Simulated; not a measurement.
Computed with an electronic-structure code on PBE0-D4/def2-TZVP structures; ΔE is electronic, products minus reactants. CCSD(T)/CBS adds triple-zeta CCSD(T) − MP2 to the extrapolated MP2 energy (def2 sets, frozen cores). This one scheme is used for every species. DFT in def2-TZVPP. B3LYP here is the variant with VWN-RPA as its local correlation; programs differ in this. def2 core potentials past Kr. For Sn outer-core shells are correlated without core-valence functions, which leaves a few kJ/mol of doubt a bond. Each species was taken in one conformer, which may not be the lowest.

Consider the ligand exchange at the Sn–C bond: `FC[CH](F)[SnH3]` + NH₃ → `[NH2][SnH3]` + `FCCF`.

```tsv
level	ΔE (kcal/mol)	difference from CCSD(T)/CBS
PBE-D4	-3.9	1.3
PBE0-D4	-5.0	0.2
ωB97X-V	-6.0	-0.8
B3LYP	-6.7	-1.5
MP2/def2-TZVPP	-5.7	-0.5
SCS-MP2/def2-TZVPP	-6.8	-1.6
CCSD/def2-TZVPP	-6.2	-1.0
HF/def2-QZVPP	-10.7	-5.5
MP2/def2-QZVPP	-5.5	-0.3
HF/CBS(def2)	-10.7	-5.5
CCSD(T)/CBS	-5.2	0
```

Largest T1 diagnostic among the species: 0.013.

In def2-TZVPP, CCSD(T) changes the Hartree–Fock value by +4.9 kcal/mol (the triples alone add +0.6 kcal/mol) and MP2 changes it by +4.8 kcal/mol. From PBE to PBE0 (25 % exact exchange), in def2-TZVPP and without D4, ΔE moves by −1.0 kcal/mol.

CCSD(T)/CBS has its own doubt, a few kJ/mol and more with outer-core shells, so smaller differences from it don't rank the levels.

Wall times of runs on species here (4 to 11 atoms): PBE-D4/def2-TZVPP single point (4 runs), 0.9 to 2.7 s each; PBE0-D4/def2-TZVP vibrational analysis (3 runs), 7.5 to 56 s each. They ran on 2 to 4 threads of various AMD EPYC and Arm Neoverse processors (where recorded). Some hosts were shared, and the program was a development build.
